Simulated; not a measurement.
The gradient vanishes at this geometry of [LaF3]+.

```xyz
4

La    -0.3163    -0.7783    -0.3638
F      0.9258     1.0718    -0.8182
F     -0.9332     1.3890    -0.0555
F      0.2800    -1.6021     1.4306
```
Charge +1, spin multiplicity 2.

### Question
Is this stationary point a minimum or a saddle point for PBE/def2-TZVP with def2 ECPs, unrestricted? Give the evidence from the Hessian.

### Answer
Minimum. Harmonic wavenumbers (cm⁻¹): 75, 99, 298, 310, 465, 600. At this point <S²> = 0.75. Spin–orbit coupling is left out, which matters for heavy atoms. The multiplicity was held at 2; other spin states were not compared, and one may lie lower.
